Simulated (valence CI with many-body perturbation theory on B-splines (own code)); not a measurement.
## A CI+MBPT run for Th XLIX

Computed by relativistic CI+MBPT: six valence electrons over a frozen Dirac-Fock core [Kr], a basis of 7 s, 7 p, 8 d, 6 f, 4 g, 1 h functions for each j, with the one-electron correlation potential Σ1 (screened to all orders), the two-electron term Σ2, the three-electron term Σ3, Breit, model QED; selected single and double excitations, second order for the rest, scaled by the run's own slope (own B-spline code, finite nucleus).

Command, and the settings that its task file holds:

```sh
python run_cv.py task.json out
```

```
atom Th  Z=90  mass_number=232  rms_radius_fm=5.7848
core [Kr]
valence 4d6
avg = 1
basis = M
breit = 1
cap = 60000
capref = 1200
cscale = 1
de = 0.0
dress = 0
eps = 2e-08
extrap = 1
h = 0.27
hh = 1
l2 = 3
lcore = 6
maxit = 60
n2 = 5
natural = 1
nlev = 35
nno = [4, 4, 5, 4, 3, 1]
nroot = 26
nsp = [3, 3, 3, 2, 1, 0]
pt2 = 1
qed = 1
rpa = 1
s1 = 1
s2 = 1
s3 = 1
screen = 1
tol = 2e-05
whole = 1
```

It took 20 min on 1 thread of Intel(R) Xeon(R) Processor @ 2.30GHz, with other jobs on the host.

Log. The first blocks belong to the next ion, which gives the ionisation energy. Fields: 2J, parity (1 odd), roots, reference size, generating configurations, candidates as configurations/state functions, variational space P, stored matrix elements, Davidson steps; e2 is the range of second-order energies in hartree. The first line gives the box (bohr), its intervals, the orbitals and the steps of their self-consistent field. Window is the range of levels sought, series limit the energy at which the first omitted orbital would enter, core excitation an estimate of the first excitation out of the core, left out the lowest levels not solved, and shifts from estimates the range by which levels moved from their first estimate, all in cm⁻¹.

```
rmax 3.0 intervals 57 orbitals 59 references ['4d6', '4d5 4f', '4d4 4f2', '4d5 5s', '4d3 4f3'] scf 5 t 1.5
2J=5 par=0 roots 2 ref 10 generators 4 cand 3466/45082 P 621/5985 nnz 8.9e+06 it 5
2J=5 par=0 roots 2 ref 10 generators 12 cand 14872/476091 P 2019/27128 nnz 1.4e+08 it 6
   second order: generators 15 cand 14315/489714 e2 -0.00022 -0.00013
reference levels 2432, estimated 34, window 1431277 1/cm; series limit 13547666, core excitation 1789096
2J=8 par=0 roots 7 ref 321 generators 14 cand 17658/1566605 P 571/11989 nnz 3.1e+07 it 7
2J=8 par=0 roots 7 ref 321 generators 15 cand 17242/1557437 P 1534/32326 nnz 1.9e+08 it 8
   second order: generators 24 cand 28484/2805837 e2 -0.00302 -0.00230
2J=4 par=0 roots 8 ref 273 generators 13 cand 17755/1207732 P 642/11991 nnz 2.9e+07 it 7
2J=4 par=0 roots 8 ref 273 generators 16 cand 17277/1198507 P 1837/33348 nnz 1.9e+08 it 8
   second order: generators 23 cand 28287/2155560 e2 -0.00231 -0.00129
2J=0 par=0 roots 5 ref 76 generators 14 cand 16812/276353 P 2503/11998 nnz 2.2e+07 it 5
2J=0 par=0 roots 5 ref 76 generators 16 cand 14867/266921 P 3885/26459 nnz 5.9e+07 it 6
   second order: generators 27 cand 27435/471297 e2 -0.00027 -0.00010
2J=6 par=0 roots 6 ref 300 generators 10 cand 15583/1429397 P 475/11964 nnz 3.1e+07 it 7
2J=6 par=0 roots 6 ref 300 generators 12 cand 16077/1449967 P 1280/31678 nnz 1.9e+08 it 8
   second order: generators 21 cand 28310/2637395 e2 -0.00263 -0.00194
2J=2 par=0 roots 4 ref 168 generators 10 cand 15483/769720 P 807/11995 nnz 2.9e+07 it 5
2J=2 par=0 roots 4 ref 168 generators 12 cand 15708/777598 P 2258/33082 nnz 1.8e+08 it 8
   second order: generators 19 cand 26430/1383226 e2 -0.00067 -0.00050
2J=10 par=0 roots 2 ref 272 generators 6 cand 14757/1465218 P 477/11939 nnz 3.4e+07 it 5
2J=10 par=0 roots 2 ref 272 generators 9 cand 16025/1492111 P 1251/30313 nnz 2e+08 it 5
   second order: generators 13 cand 22258/2246350 e2 -0.00176 -0.00169
2J=12 par=0 roots 2 ref 232 generators 6 cand 14627/1302688 P 615/11990 nnz 3.4e+07 it 5
2J=12 par=0 roots 2 ref 232 generators 9 cand 15783/1322855 P 1594/30620 nnz 1.9e+08 it 5
   second order: generators 13 cand 21811/1967658 e2 -0.00109 -0.00101
left out: unestimated 2145730, estimated none, shifts from estimates -672 to 909
operators 4.0
```

The Davidson iterations converged.

No measured spectrum was set against this ion. As an estimate, large intervals hold to a few tenths of a per cent, small ones and those within an open d or f shell to about a per cent. Among the levels kept, up to 660 cm⁻¹ of a level comes from second order outside the variational space, and about a tenth of that is noise between levels of different J, which matters for small intervals. The list stops below the first excitations out of the core. Only levels of the ground parity were solved; by the run's estimate the other parity begins above the list, which can be wrong where configurations are misplaced.

| Property | Result |
| --- | --- |
| Valence energy | -636.2984 hartree |
| Ionisation energy | 2670.1 eV (NIST: 2669 ± 4 eV (theoretical)) |
| Reference configurations for the orbitals | 4d6, 4d5 4f, 4d4 4f2, 4d5 5s, 4d3 4f3 |
| Radial orbitals | 59 |
| Box radius | 3.047 bohr |
| Largest variational space | 33348 |
| Lowest levels | (4d3/2^4 4d5/2^2) J=4 0, (4d3/2^4 4d5/2^2) J=2 30643, (4d3/2^4 4d5/2^2) J=0 108610, (4d3/2^3 4d5/2^3) J=3 [a] 373830, (4d3/2^3 4d5/2^3) J=4 [a] 378520, (4d3/2^3 4d5/2^3) J=1 [a] 393700, (4d3/2^3 4d5/2^3) J=5 413270, (4d3/2^3 4d5/2^3) J=6 416160, (4d3/2^3 4d5/2^3) J=2 [a] 439380, (4d3/2^3 4d5/2^3) J=3 [b] 446650, (4d3/2^3 4d5/2^3) J=0 477720, (4d3/2^3 4d5/2^3) J=1 [b] 500520, (4d3/2^3 4d5/2^3) J=4 [b] 504370, (4d3/2^3 4d5/2^3) J=2 [b] 506380 cm⁻¹ |

Levels are named by their leading jj configuration (3d3/2^4 stands for four electrons in 3d with j = 3/2), which in mixed levels can hold well under half, so a name can repeat and another be missing. Letters in brackets count levels of one name in rising energy.
